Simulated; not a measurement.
Species: No16+. Configuration: [Hg] 5f6 (the NIST ground configuration). Method: scalar-relativistic Kohn-Sham, BLYP, spin-polarised, spherical densities, finite nucleus; open shells are filled with parallel spins first (spin-orbit coupling, left out, can overturn this in heavy ions); Fermi nuclear charge, rms radius 5.9 fm (estimated from 0.836 A^(1/3) + 0.57 fm); computed with a radial shooting solver on a logarithmic mesh with Libxc functionals.

Local quantities along the radius. ELF = 1/(1 + alpha^2) is the electron localisation function; alpha = (tau - tau_W)/tau_unif compares the Pauli kinetic energy density with that of the uniform gas (summed over spins); 4 pi r^2 rho is in e/bohr; -r V(r) is the screened charge that the Kohn-Sham potential of spin up presents (atomic units). tau is taken from the large components.

| r (bohr) | ELF | alpha | 4 pi r^2 rho | -r V(r) |
|---|---|---|---|---|
| 0.0008699 | 1.000 | 0.01780 | 33.05 | 101.4 |
| 0.001151 | 1.000 | 0.02126 | 45.50 | 101.2 |
| 0.001523 | 0.999 | 0.02632 | 61.35 | 100.9 |
| 0.002031 | 0.999 | 0.03437 | 81.17 | 100.5 |
| 0.002688 | 0.998 | 0.04724 | 102.9 | 99.97 |
| 0.003556 | 0.995 | 0.06979 | 124.8 | 99.32 |
| 0.004705 | 0.987 | 0.1127 | 142.9 | 98.49 |
| 0.006275 | 0.960 | 0.2053 | 152.7 | 97.39 |
| 0.008303 | 0.859 | 0.4058 | 150.4 | 96.04 |
| 0.01099 | 0.599 | 0.8186 | 139.5 | 94.35 |
| 0.01465 | 0.357 | 1.342 | 132.0 | 92.17 |
| 0.01939 | 0.384 | 1.266 | 144.6 | 89.56 |
| 0.02565 | 0.614 | 0.7922 | 178.5 | 86.42 |
| 0.03421 | 0.749 | 0.5793 | 206.2 | 82.50 |
| 0.04527 | 0.633 | 0.7619 | 193.9 | 77.97 |
| 0.0599 | 0.369 | 1.309 | 165.9 | 72.71 |
| 0.07925 | 0.471 | 1.060 | 179.3 | 66.79 |
| 0.1057 | 0.697 | 0.6588 | 202.8 | 60.07 |
| 0.1399 | 0.511 | 0.9777 | 161.2 | 53.04 |
| 0.1851 | 0.347 | 1.372 | 131.9 | 45.79 |
| 0.2468 | 0.677 | 0.6905 | 152.7 | 38.57 |
| 0.3266 | 0.614 | 0.7924 | 111.9 | 32.16 |
| 0.4321 | 0.296 | 1.544 | 59.70 | 26.77 |
| 0.5763 | 0.608 | 0.8033 | 53.26 | 22.50 |
| 0.7625 | 0.638 | 0.7539 | 38.19 | 19.46 |
| 1.009 | 0.439 | 1.130 | 15.92 | 17.74 |
| 1.335 | 0.197 | 2.021 | 3.746 | 16.90 |
| 1.78 | 0.021 | 6.788 | 0.3361 | 16.57 |
| 2.356 | 0.000 | 62.73 | 0.008475 | 16.51 |

On this mesh the ELF has minima near r = 0.017, 0.069, 0.16, 0.43 bohr, which separate the shells, and maxima near 0.034 (0.75), 0.11 (0.70), 0.28 (0.71), 0.66 (0.67).

Run time: the run behind this took 0.39 s of wall time on one thread of Intel Xeon Platinum 8375C. The host was shared, so the time is rough.
